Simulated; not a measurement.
Ir4+, configuration [Xe] 4f14 5d5. Method: Dirac Kohn-Sham, OLYP, spin-unpolarised, spherical densities, finite nucleus; open shells fill j = l - 1/2 first; Fermi nuclear charge, rms radius 5.4032 fm; computed with a radial shooting solver on a logarithmic mesh with Libxc functionals.

Unscreened Slater integrals over Kohn-Sham orbitals (eV). Large and small components are both included.

integral,value
"F0(5d5/2,5d5/2)",16.429
"F2(5d5/2,5d5/2)",8.6713
"F4(5d5/2,5d5/2)",5.7932
"F0(5d5/2,5d3/2)",16.642
"F2(5d5/2,5d3/2)",8.7775
"G2(5d5/2,5d3/2)",8.7675
"G4(5d5/2,5d3/2)",5.8588
"F0(5d5/2,5p3/2)",18.387
"F2(5d5/2,5p3/2)",9.3173
"G1(5d5/2,5p3/2)",11.338
"G3(5d5/2,5p3/2)",7.0567
"F0(5d5/2,4f7/2)",21.042
"F2(5d5/2,4f7/2)",5.0767
"F4(5d5/2,4f7/2)",2.3960
"G1(5d5/2,4f7/2)",1.7283
"G3(5d5/2,4f7/2)",1.6145
"G5(5d5/2,4f7/2)",1.2879
"F0(5d3/2,5d3/2)",16.866
"F2(5d3/2,5d3/2)",8.9001
"F0(5d3/2,5p3/2)",18.707
"F2(5d3/2,5p3/2)",9.5829
"G1(5d3/2,5p3/2)",11.825
"G3(5d3/2,5p3/2)",7.3586
"F0(5d3/2,4f7/2)",21.544
"F2(5d3/2,4f7/2)",5.3418
"G3(5d3/2,4f7/2)",1.7339
"G5(5d3/2,4f7/2)",1.3785
"F0(5p3/2,5p3/2)",21.444
"F2(5p3/2,5p3/2)",11.606
"F0(5p3/2,4f7/2)",26.378
"F2(5p3/2,4f7/2)",8.1689
"G2(5p3/2,4f7/2)",3.1706
"G4(5p3/2,4f7/2)",2.6646
"F0(4f7/2,4f7/2)",46.488
"F2(4f7/2,4f7/2)",22.891
"F4(4f7/2,4f7/2)",14.532
"F6(4f7/2,4f7/2)",10.505

The run behind this took 0.15 s (wall time) on one thread (processor not recorded).
